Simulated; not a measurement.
A set of 12 reactions (ligand exchange), with CCSD(T)/CBS values in kJ/mol:

```
                                                                                            reaction      ΔE
                                   `F[SiH2]O[SiH2]Cl` + `C[SiH2]O` → `C[SiH2]O[SiH2]Cl` + `O[SiH2]F`    -6.7
                                   `BSC(=C)[SiH3]` + `O[SiH](Cl)Cl` → `[SiH3]O[SiH](Cl)Cl` + `BSC=C`  -102.2
                                     `B[CH2][GeH2][SeH]` + `C=C=CN` → `BNC=C=C` + `[CH3][GeH2][SeH]`  -134.1
                                   `FB1CC1[SiH3]` + `O[SiH](Cl)Cl` → `[SiH3]O[SiH](Cl)Cl` + `FB1CC1`   -87.3
                          `C[SiH2][SiH](F)[SiH3]` + `OB[SiH3]` → `C[SiH2]OB[SiH3]` + `F[SiH2][SiH3]`   -92.0
                                              `[SiH3]OC[SiH2]S` + H₂Se → `S[SiH2][SeH]` + `CO[SiH3]`   -74.5
                               `FB([SiH3])[SeH]` + `O=C([SiH3])S` → `O=C([SiH3])S[SiH3]` + `FB[SeH]`   -81.0
                                      `C[SiH2][SiH](F)[SiH3]` + `SS` → `C[SiH2]SS` + `F[SiH2][SiH3]`   -67.4
                                        `[SiH3]OC[SiH2]S` + `N[AsH2]` → `N[AsH][SiH3]` + `OC[SiH2]S`    62.0
                                     `O/C=C/[SiH2][SiH3]` + `N=CF` → `F/C=N/[SiH3]` + `O/C=C/[SiH3]`   -50.8
`[OH][Ge]([OH])([SiH3])[GeH3]` + `C=CN[SiH2]Cl` → `C=C[N]([GeH3])[SiH2]Cl` + `[OH][GeH]([OH])[SiH3]`    20.4
                                        `C[SiH](O)P` + `O[SiH](O)F` → `C[Si@H](O)O[Si@@H](O)F` + PH₃  -118.7
```

Program: an electronic-structure code. Geometries: PBE0-D4/def2-TZVP. ΔE: electronic, gas phase. CCSD(T)/CBS adds triple-zeta CCSD(T) − MP2 to the extrapolated MP2 energy (def2 sets, frozen cores). This one scheme is used for every species. Double bonds are as drawn, so ΔE can hold a change between cis and trans. DFT in def2-TZVPP. B3LYP here is the variant with VWN-RPA as its local correlation; programs differ in this. For As, Ge, Se outer-core shells are correlated without core-valence functions, which leaves a few kJ/mol of doubt a bond. Scalar relativity is left out up to krypton. One conformer a species, not always the lowest.

Give the mean, mean absolute and largest difference (level minus CCSD(T)/CBS, kJ/mol) for: PBE-D4, r2SCAN-D4, PBE0-D4, B2PLYP, PBE, B3LYP, HF/def2-TZVPP, SCS-MP2/def2-TZVPP, CCSD/def2-TZVPP, HF/def2-QZVPP, MP2/def2-QZVPP, HF/CBS(def2), MP2/CBS(def2), CCSD/CBS(def2). (Best estimate.)

The calculation gave: 
| level | mean | mean absolute | largest |
| --- | --- | --- | --- |
| PBE-D4 | 9.9 | 12.9 | 27.8 |
| r2SCAN-D4 | 2.8 | 3.6 | 10.2 |
| PBE0-D4 | 6.4 | 8.7 | 19.2 |
| B2PLYP | -1.2 | 3.9 | -7.5 |
| PBE | 10.1 | 13.6 | 26.5 |
| B3LYP | 1.2 | 5.4 | 18.3 |
| HF/def2-TZVPP | -9.2 | 13.6 | -30.0 |
| SCS-MP2/def2-TZVPP | -4.3 | 6.0 | -12.1 |
| CCSD/def2-TZVPP | -0.7 | 3.2 | -6.2 |
| HF/def2-QZVPP | -9.9 | 14.5 | -32.1 |
| MP2/def2-QZVPP | -3.6 | 4.3 | -10.5 |
| HF/CBS(def2) | -10.0 | 14.6 | -32.4 |
| MP2/CBS(def2) | -3.5 | 4.4 | -10.8 |
| CCSD/CBS(def2) | -1.0 | 2.0 | -5.3 |

The largest T1 diagnostic in the set is 0.017, for `O=C([SiH3])S` (customary mark 0.02).

CCSD(T)/CBS is a level of theory with its own doubt, and the functionals carry their triple-zeta basis error, so these figures describe this set and don't rank the functionals.

Wall-clock times of runs on species here (3 to 14 atoms): PBE-D4/def2-TZVPP single point (43 runs), 0.65 to 8.5 s each on 2 to 4 threads, plus one NVIDIA H100 GPU for 4 of the runs; PBE0-D4/def2-TZVPP single point (43 runs), 0.56 to 10 s each on 2 to 4 threads, plus one NVIDIA H100 GPU for 4 of the runs; CCSD(T)/def2-QZVPP single point (7 runs), 5.5 s to 5.7 min each on 2 threads, plus one NVIDIA H100 GPU for 3 of the runs; MP2/def2-QZVPP single point (36 runs), 3.6 to 54 s each on 2 to 4 threads, plus one NVIDIA H100 GPU for 4 of the runs; CCSD(T)/def2-TZVPP single point (43 runs), 1 s to 10 min each on 2 to 4 threads, plus one NVIDIA H100 GPU for 6 of the runs; PBE0-D4/def2-TZVP vibrational analysis (32 runs), 4.5 s to 5.6 min each on 2 to 4 threads. They ran on various AMD EPYC, Arm Neoverse and Intel Xeon processors (where recorded). Some hosts and some GPUs were shared, and the program was a development build.
